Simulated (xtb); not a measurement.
HS2, charge -1, singlet, at a GFN2-xTB geometry (a state made from the parent by changing its charge), atoms displaced at random by about 0.05 Å a coordinate; GFN1-xTB (xtb).

Here is a job for xtb.
```
$ xtb mol.xyz --gfn 1 --chrg -1 --opt --json

# file mol.xyz
3

S      0.94644799    -0.39404571    -0.01196883
S     -0.90814585     0.48039497     0.01315913
H     -1.71335831    -0.49023094     0.00389898
```

What the program printed (banner, timings and long lists left out):

```
   ID    Z sym.   atoms
    1   16 S      1, 2
    2    1 H      3

           -------------------------------------------------
          |                Calculation Setup                |
           -------------------------------------------------

           -------------------------------------------------
          |                 G F N 1 - x T B                 |
           -------------------------------------------------

          ...................................................
          :                      SETUP                      :
          :.................................................:
          :  # basis functions                  22          :
          :  # atomic orbitals                  20          :
          :  # shells                            8          :
          :  # electrons                        14          :
          :  # halogen bonds                     0          :
          :  max. iterations                   250          :
          :  Hamiltonian                  GFN1-xTB          :
          :  restarted?                      false          :
          :  GBSA solvation                  false          :
          :  PC potential                    false          :
          :  electronic temp.          300.0000000     K    :
          :  accuracy                    1.0000000          :
          :  -> integral cutoff          0.2500000E+02      :
          :  -> integral neglect         0.1000000E-07      :
          :  -> SCF convergence          0.1000000E-05 Eh   :
          :  -> wf. convergence          0.2000000E-04 e    :
          :  Broyden damping             0.4000000          :
          :  net charge                         -1          :
          :  unpaired electrons                  0          :
          ...................................................

 iter      E             dE          RMSdq      gap      omega  full diag
   1     -8.0925588 -0.809256E+01  0.367E+00    3.68       0.0  T
   2     -8.1019444 -0.938559E-02  0.159E+00    3.50       1.0  T
   3     -8.1019805 -0.361101E-04  0.719E-01    3.48       1.0  T
   4     -8.1019837 -0.322943E-05  0.885E-03    3.48       6.5  T
   5     -8.1019838 -0.119247E-06  0.191E-03    3.48      30.2  T
   6     -8.1019839 -0.592729E-08  0.522E-04    3.48     110.6  T
   7     -8.1019839 -0.563514E-10  0.585E-05    3.48     986.9  T
   8     -8.1019839 -0.479261E-11  0.484E-07    3.48  100000.0  T

[...]
         :: total energy              -8.078833076993 Eh    ::
 * total energy  :    -8.0788331 Eh     change        0.3552714E-14 Eh
 * total energy  :    -8.0843731 Eh     change       -0.5539979E-02 Eh
 * total energy  :    -8.0848196 Eh     change       -0.4465861E-03 Eh
 * total energy  :    -8.0850664 Eh     change       -0.2467222E-03 Eh
 * total energy  :    -8.0850875 Eh     change       -0.2113616E-04 Eh
 * total energy  :    -8.0850876 Eh     change       -0.1096388E-06 Eh
   *** GEOMETRY OPTIMIZATION CONVERGED AFTER 6 ITERATIONS ***
         :: total energy              -8.085087609532 Eh    ::
[...]
         7        2.0000           -0.0572342              -1.5574 (HOMO)
         8                          0.0621986               1.6925 (LUMO)
         9                          0.1132216               3.0809
        10                          0.1864638               5.0739
        11                          0.2615751               7.1178
        12                          0.2708449               7.3701
        13                          0.2714403               7.3863
        14                          0.3063602               8.3365
        15                          0.3415245               9.2934
        16                          0.3415292               9.2935
        17                          0.3649337               9.9304
        18                          0.3650451               9.9334
       ...                                ...                  ...
        20                          0.6984731              19.0064
      -------------------------------------------------------------
                  HL-Gap            0.1194328 Eh            3.2499 eV
             Fermi-level            0.0024822 Eh            0.0675 eV

  Mulliken/CM5 charges         n(s)   n(p)   n(d)
     1S    -0.69673 -0.69912   1.970  4.718  0.009
     2S    -0.30869 -0.37153   1.929  4.325  0.055
     3H     0.00542  0.07065   0.995  0.000  0.000

Wiberg/Mayer (AO) data.
largest (>0.10) Wiberg bond orders for each atom

 ---------------------------------------------------------------------------
     #   Z sym  total        # sym  WBO       # sym  WBO       # sym  WBO
 ---------------------------------------------------------------------------
     1  16 S    1.126 --     2 S    1.093
     2  16 S    2.088 --     1 S    1.093     3 H    0.995
     3   1 H    1.028 --     2 S    0.995
 ---------------------------------------------------------------------------

Topologies differ in total number of bonds
Writing topology from bond orders to xtbtopo.mol

 dipole moment from electron density (au)
     X       Y       Z
  -0.9271   0.1132   0.0076  total (Debye):    2.374

optimized geometry written to: xtbopt.xyz

           -------------------------------------------------
          | TOTAL ENERGY               -8.085087609532 Eh   |
          | GRADIENT NORM               0.000142010238 Eh/α |
          | HOMO-LUMO GAP               3.249931893309 eV   |
           -------------------------------------------------
```
